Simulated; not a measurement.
Ar, 18 electrons, occupied as [Ne] 3s2 3p5 4p1 (not the ground configuration). Calculated with a radial shooting solver on a logarithmic mesh with Libxc functionals: non-relativistic Kohn-Sham, LDA (Slater exchange, VWN5 correlation), spin-polarised, spherical densities, point nucleus; open shells are filled with parallel spins first.

Normalised radial functions P(r) = r R(r), r in bohr:

r,3s up,4s up
0.004259,0.0567,0.0149
0.005681,0.0737,0.0193
0.007577,0.0950,0.0249
0.01002,0.1200,0.0314
0.01337,0.1503,0.0394
0.01783,0.1839,0.0482
0.0236,0.2171,0.0569
0.03147,0.2462,0.0645
0.04198,0.2609,0.0683
0.05554,0.2486,0.0650
0.07408,0.1930,0.0503
0.0988,0.0808,0.0208
0.1307,-0.0824,-0.0221
0.1744,-0.2786,-0.0734
0.2325,-0.4387,-0.1147
0.3077,-0.4705,-0.1210
0.4104,-0.2981,-0.0721
0.5473,0.0819,0.0315
0.7242,0.5322,0.1473
0.9659,0.8725,0.2136
1.278,0.9268,0.1675
1.705,0.7101,-0.0002
2.274,0.3923,-0.2257
3.008,0.1551,-0.4068
4.012,0.0390,-0.4846
5.351,0.0057,-0.4364
7.08,0.0005,-0.2968
9.443,0.0000,-0.1378
12.6,0.0000,-0.0394
16.67,0.0000,-0.0065
22.23,0.0000,-0.0005

3s up: eigenvalue -32.272 eV, 2 radial nodes at r = 0.115, 0.519 bohr, <r> = 1.37 bohr, 90 % of the charge inside 2.07 bohr. 4s up (empty): eigenvalue -3.091 eV, 3 radial nodes at r = 0.114, 0.507, 1.70 bohr, <r> = 4.98 bohr, 90 % of the charge inside 7.52 bohr.

Time and hardware: the calculation behind this took 0.11 s (wall time) on one thread (processor not recorded).
